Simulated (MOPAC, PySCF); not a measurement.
C$_{9}$H$_{14}$O$_{3}$Sn, SMILES `C[O][Sn]([O]C)([O]C)[c]1ccccc1`, neutral singlet in the gas phase. In the def2 sets core potentials replace the inner electrons of Sn.

Cartesian coordinates (Å):
```xyz
27

C     -1.1405    -0.6570     2.6652
O     -1.5029     0.2525     1.6647
Sn    -0.7674     0.0936    -0.1716
O     -1.7401     1.5284    -1.1052
C     -2.6545     2.3771    -0.4598
O     -1.3070    -1.5954    -1.0465
C     -2.6249    -1.8068    -1.4740
C      1.3444     0.0806    -0.2441
C      1.9850    -0.8185    -1.1047
C      3.3780    -0.8567    -1.1535
C      4.1298    -0.0050    -0.3450
C      3.4925     0.8860     0.5180
C      2.1000     0.9296     0.5720
H     -0.0438    -0.7435     2.7993
H     -1.5602    -0.3110     3.6249
H     -1.5326    -1.6754     2.4804
H     -2.2387     3.3971    -0.3615
H     -3.5755     2.4497    -1.0652
H     -2.9371     2.0314     0.5499
H     -3.0624    -0.9218    -1.9719
H     -2.6325    -2.6370    -2.2002
H     -3.2954    -2.0889    -0.6400
H      1.3934    -1.4922    -1.7303
H      3.8784    -1.5577    -1.8260
H      5.2213    -0.0374    -0.3853
H      4.0826     1.5498     1.1547
H      1.6097     1.6287     1.2554
```
Charge 0, multiplicity 1.

All levels are single points at this geometry (PBE0-D3(BJ)/def2-SVP); Pople sets use spherical d functions. Orbital energies aren't observables, and empty levels follow the basis.

```csv
level,HOMO (eV),LUMO (eV),gap (eV),dipole (D),"vertical IE, Delta-SCF (eV)"
CAM-B3LYP-D3(BJ)/def2-SVP in PySCF,-8.77,0.22,8.99,2.14,9.36
PBE-D3(BJ)/def2-SVP in PySCF,-5.78,-1.76,4.02,2.05,–
PBE0-D3(BJ)/def2-SVP in PySCF,-7.39,-0.93,6.46,2.16,–
B3LYP/6-31G* (LANL2DZ on Sn) in PySCF,-6.98,-0.82,6.16,2.28,8.67
PBE/6-31G* (LANL2DZ on Sn) in PySCF,-5.62,-1.54,4.08,2.21,–
PM7 in MOPAC,-9.76,0.01,9.77,1.65,–
```
